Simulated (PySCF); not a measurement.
## Orbital energies and ionisation energy

C6H15GaO.
Structure used (PBE0-D3(BJ)/def2-SVP), in Å, numbered top down from 1:
```xyz
23
C6H15GaO angstrom
C     -2.4739    1.1821    0.0773
C     -1.4382    0.3777   -0.6902
C     -0.7956   -0.7504    0.1173
C      0.1792   -1.5981   -0.7373
C      1.5370   -1.4396   -0.0576
O      1.4232   -0.2464    0.7177
Ga     2.3547    1.5218    0.0030
C      0.1006   -0.2452    1.2531
H     -2.0385    1.6853    0.9549
H     -3.2964    0.5412    0.4347
H     -2.9143    1.9661   -0.5560
H     -0.6412    1.0425   -1.0669
H     -1.9081   -0.0667   -1.5840
H     -1.5936   -1.3834    0.5388
H      0.2152   -1.2057   -1.7639
H     -0.1196   -2.6539   -0.7951
H      1.7606   -2.2753    0.6274
H      2.3805   -1.3116   -0.7484
H      1.4624    2.5366    0.8261
H      2.0083    1.3110   -1.5325
H      3.8353    1.2279    0.4638
H      0.0821   -0.9229    2.1238
H     -0.1172    0.7758    1.5911
```

Level: wB97X-D/def2-SVPD (PySCF). Frontier orbitals with their largest atomic shares (Löwdin; up to four atoms above 4 %):

| orbital | ε (eV) | main atoms |
| --- | --- | --- |
| HOMO−3 | -11.27 | C2 20 %, C3 20 %, C1 10 %, C4 9 % |
| HOMO−2 | -10.71 | O6 42 %, C8 10 %, C5 8 %, H22 6 % |
| HOMO−1 | -9.48 | Ga7 39 %, H19 34 %, H20 10 %, H21 10 % |
| HOMO | -9.28 | ? |
| LUMO | 1.79 | Ga7 28 %, C5 8 %, O6 6 %, C8 6 % |
| LUMO+1 | 1.84 | Ga7 68 %, H21 6 %, H19 5 %, H20 5 % |
| LUMO+2 | 2.41 | Ga7 18 %, H14 16 %, C3 9 %, H22 8 % |

Q: What vertical ionisation energy does ΔSCF give, and how far is −ε(HOMO) from it?

A: ΔSCF: 9.65 eV (931 kJ/mol; threshold wavelength 128 nm); ⟨S²⟩ of the doublet left behind is 0.763, against 0.75 for a pure doublet. −ε(HOMO) is 9.28 eV, 0.37 eV below it. For the exact functional −ε(HOMO) would equal the first vertical ionisation energy; wB97X-D (range-separated hybrid) falls short of its own ΔSCF value by 4 %. Holes in the HOMO−1 and HOMO−2 were tried too where these lie within 1.2 eV of the HOMO; the lowest converged state counts.

Q: On which atoms does the HOMO lie?

A: Ga7 (gallium bonded to O and 3 H) 36 %, H20 (hydrogen on gallium) 25 %, H21 (hydrogen on gallium) 25 %, O6 (oxygen bonded to 2 C and Ga) 7 %, so no atom holds as much as 40 %. The HOMO−1 lies 0.20 eV lower.

Q: With α = 106.5 au, estimate the like-pair dispersion coefficient by London's formula C6 = (3/4)α²I.

A: I = 0.3548 Eh, so C6 ≈ 3020 au, a rough estimate.

Q: Shift the occupied levels rigidly so that −ε(HOMO) equals the ΔSCF value. What binding energies result?

A: The shift is +0.37 eV: HOMO 9.65, HOMO−1 9.85, HOMO−2 11.08, HOMO−3 11.64 eV. A rigid shift is only a rough guide to the deeper ionisations.

The structure is a single PBE0-D3(BJ)/def2-SVP conformer in the gas phase; no vibrational or solvent corrections. The calculation is non-relativistic, for gallium too.

The pairwise dispersion term of wB97X-D wasn't added to the energies; at a given geometry it leaves orbitals and properties as they are.

The TDDFT wB97X-D/def2-SVPD run behind this (23 atoms in its input) needed 8.6 min of wall time on one thread of Arm Neoverse V2, with a peak memory of 1.6 GiB. The host was shared with other jobs.
